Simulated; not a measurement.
Start from `[OH][Ge]([OH])([SiH3])[GeH3]` and change one atom or group to get `[CH3][Ge]([OH])([OH])[SiH3]`.

PBE0-D4/def2-TZVP geometries, multiplicity 1. Each molecule was computed in one conformer, which needn't be the lowest.

Scalar relativity is left out up to krypton.

| property | `[OH][Ge]([OH])([SiH3])[GeH3]` |
| --- | --- |
| LUMO energy (ωB97M-V/def2-TZVPP) / eV | 1.14 |
| HOMO energy (PBE/def2-TZVPP) / eV | -6.39 |
| size of the dipole moment (PBE/def2-TZVPP) / D | 1.76 |
| HOMO–LUMO gap (PBE0/def2-TZVPP) / eV | 6.97 |
| HOMO–LUMO gap (ωB97M-V/def2-TZVPP) / eV | 10.66 |
| HOMO–LUMO gap (B3LYP/def2-TZVPP) / eV | 6.57 |

Task: Give the same properties after the change, and the shifts. (Best estimate.)

Result: The calculation gave: 
| property | `[CH3][Ge]([OH])([OH])[SiH3]` | shift |
| --- | --- | --- |
| LUMO energy (ωB97M-V/def2-TZVPP) / eV | 1.78 | 0.64 |
| HOMO energy (PBE/def2-TZVPP) / eV | -6.52 | -0.13 |
| size of the dipole moment (PBE/def2-TZVPP) / D | 0.57 | -1.19 |
| HOMO–LUMO gap (PBE0/def2-TZVPP) / eV | 7.90 | 0.93 |
| HOMO–LUMO gap (ωB97M-V/def2-TZVPP) / eV | 11.69 | 1.03 |
| HOMO–LUMO gap (B3LYP/def2-TZVPP) / eV | 7.46 | 0.89 |

With PBE0 the HOMO falls by 0.28 eV and the LUMO rises by 0.65 eV, so the gap widens by about 0.93 eV. PBE moves the HOMO by -0.13 eV and ωB97M-V by -0.40 eV. Dipoles are sizes alone; their direction can turn.

B3LYP here is the variant with VWN-RPA as its local correlation; programs differ in this.

Positive LUMOs are unbound, so they and the gaps depend on the basis.

Wall-clock times of runs on species here (13 atoms): PBE0-D4/def2-TZVPP single point (2 runs), 2.8 to 5 s each; wB97M-V/def2-TZVPP single point (2 runs), 3.6 to 4.8 s each; PBE0-D4/def2-TZVP relaxation (2 runs), 54 to 59 s each. They ran on one NVIDIA H100 GPU, with 2 threads of AMD EPYC 7R13. The hosts and some GPUs were shared, and the program was a development build.
